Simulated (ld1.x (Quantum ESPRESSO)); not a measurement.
**uranium (U): one change to a TM potential, before and after**

```json
{
 "Element": "uranium",
 "Generator": "ld1.x (Quantum ESPRESSO) 7.5",
 "Type": "norm-conserving Troullier–Martins (Kleinman–Bylander form)",
 "Functional": "PBE",
 "Relativity": "fully relativistic",
 "Frozen core": "[Xe] 4f14 5d10 6s2",
 "Valence charge": "12",
 "Reference configuration": "5f3 6p6 6d1 7s2 7p0",
 "Partial waves": "6p (bound): rc 1.65 bohr; 6d (bound): rc 2.80 bohr; 5f (bound): rc 1.85 bohr; 7s (bound): rc 3.80 bohr",
 "Local potential": "the s channel",
 "Core correction": "a·sin(br)/r model core, default radius (core density twice the valence density)"
}
```

Open shells are filled in proportion to 2j + 1 (rel_dist='average').

Change: core correction a·sin(br)/r model core inside 2.02 bohr.

Cutoffs: the cutoffs (Ry, on a coarse ladder) from which the occupation-weighted sum of valence levels, in a spherical-Bessel basis at the reference potential, stays within 10 and 1 mRy of its value at 400 Ry; they do not see the model core or the augmentation charge, which bear on the density cutoff. Errors are all-electron minus pseudo energies relative to the spin-unpolarised reference configuration.

Task: Predict the effect on cutoff, ghosts and configuration errors.

Result: The potential gets neither clearly harder nor softer (80 Ry and 100 Ry → 80 Ry and 100 Ry); of the 7 tests that both files solve, the error grows in 0 and shrinks in 2 by more than 15 % and 0.3 meV (median size 222.7 → 145.4 meV); neither file shows a bound ghost. The default core radius of the base comes out at 1.21 bohr. A wider model core is smoother and lowers the density cutoff, which this test does not measure.

```tsv
quantity	base	changed
cutoff, loose	80 Ry	80 Ry
cutoff, tight	100 Ry	100 Ry
bound ghosts	none	none
error for 5f3 6p6 6d1 7s1 7p0, meV [ΔE 6.72 eV]	-3.9	-3.8
error for 5f3 6p6 6d1 7s0 7p0, meV [ΔE 18.76 eV]	-30	-30
error for 5f3 6p6 6d0 7s0 7p0, meV [ΔE 36.88 eV]	-47	-45
error for 5f3 6p6 6d0 7s2 7p1, meV [ΔE 1.52 eV]	-381	-381
error for 5f2 6p6 6d2 7s1 7p0, meV [ΔE 9.12 eV]	-223	-145
error for 5f4 6p6 6d0 7s1 7p0, meV [ΔE 6.27 eV]	-338	-283
error for 5f4 6p6 6d1 7s0 7p0, meV [ΔE 8.14 eV]	-455	-409
s: phases at 4.09 bohr within 0.05 rad from the reference energy up to (Ry; the scan ends near 5)	1.0	1.0
p1/2: phases at 4.09 bohr within 0.05 rad from the reference energy up to (Ry; the scan ends near 5)	-0.6	-0.6
p3/2: phases at 4.09 bohr within 0.05 rad from the reference energy up to (Ry; the scan ends near 5)	-0.3	-0.3
d3/2: phases at 4.09 bohr within 0.05 rad from the reference energy up to (Ry; the scan ends near 5)	0.8	0.8
d5/2: phases at 4.09 bohr within 0.05 rad from the reference energy up to (Ry; the scan ends near 5)	0.9	0.9
f5/2: phases at 4.09 bohr within 0.05 rad from the reference energy up to (Ry; the scan ends near 5)	0.3	0.3
f7/2: phases at 4.09 bohr within 0.05 rad from the reference energy up to (Ry; the scan ends near 5)	0.3	0.3
```

Run times: of two timed runs behind this, the shorter took 3 s of wall time and the longer 4.4 s, on one thread (processor not recorded).
